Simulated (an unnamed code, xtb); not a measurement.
GFN2-xTB against PBE0-D3(BJ) for [GeH3(OH)2]−, multiplicity 1. Each level is taken at its own relaxed geometries (xtb for GFN2-xTB; the unnamed code for the rest; where no basis is named, def2-TZVPD; correlated levels with the program's default frozen cores; DFT functionals carry a dispersion term only where D3 is named).

The structure compared is the lowest at PBE0-D3(BJ) among those that both levels reach and that pass the checks made (modes over 15 cm⁻¹, clear bonding, no singlet with degenerate open orbitals and, where defined, T1 under 0.022 for singlets or 0.03 for open shells and <S²> within 0.1 of the pure value). Its geometry at PBE0-D3(BJ):

```xyz
8

Ge     0.0225    -0.0191     0.0032
O      0.0231     0.0247     1.9654
H     -0.8856    -0.0633     2.2628
O      0.0946    -0.2108    -1.9487
H      0.7298     0.4257    -2.2850
H      1.5787    -0.0500     0.1000
H     -0.6722     1.3810    -0.0938
H     -0.8909    -1.2831    -0.0039
```
Charge -1, spin multiplicity 1.

At GFN2-xTB another end (trigonal bipyramidal, trans H/O; that end against this one: Ge–H 1.50/1.52/2.09 against 1.51/1.53 Å; Ge–O 1.79/1.84 against 1.97 Å; sorted bond angles differing by up to 83°; C1) lies 2.0 kcal/mol lower (xTB's electronic state there is unchecked); it is left out because the other level gives no like end that passes the checks.

| quantity | GFN2-xTB | PBE0-D3(BJ) | MP2 | GFN2-xTB − PBE0-D3(BJ) |
|---|---|---|---|---|
| Cs saddle (mode on H atoms) above the C2 minimum (kcal/mol) | 0.9 | 0.3 | 0.3 | +0.7 |
| mean Ge–H bond (Å) | 1.517 | 1.562 | 1.550 | -0.045 |
| mean O–Ge bond (Å) | 1.971 | 1.963 | 1.968 | +0.009 |
| mean O–H bond (Å) | 0.954 | 0.960 | 0.967 | -0.006 |
| highest mode (cm⁻¹) | 3691 | 3870 | 3810 | -179 |
| harmonic zero-point energy (kcal/mol) | 28.28 | 30.29 | 30.75 | -2.01 |

From some starts the two end differently, for example:
- square pyramidal, O at the apex, trans H/H, H/O: GFN2-xTB gives same bonds, trigonal bipyramidal, trans H/O (C1 minimum, after following an imaginary mode); PBE0-D3(BJ) gives same bonds, distorted trigonal bipyramidal, trans H/O (Cs minimum, +2.7 kcal/mol above the structure compared).
- pentagonal planar: GFN2-xTB gives same bonds, trigonal bipyramidal, trans H/H (C2 minimum); PBE0-D3(BJ) gives same bonds, distorted trigonal bipyramidal, trans H/O (Cs minimum, +2.7 kcal/mol above the structure compared).

Energy differences are electronic, without zero-point terms. The ab initio and DFT runs are restricted. MP2 started from a stationary point reached with PBE0-D3(BJ)/def2-TZVPD. Only some starts were tried; other isomers or loose complexes may lie lower. Modes are matched by rank, not by symmetry. 

PBE0-D3(BJ) is itself an approximate functional, so these are differences between two approximations. Differences are taken before rounding.
Bonds are judged by distance (1.2 times the sum of covalent radii, 1.32 for bridging hydrogen, 1.5 where pieces are held stiffly; atoms across a flat four-ring of two O, N, S or halogen bridges, and doubly bridged s-block atoms, are not joined).
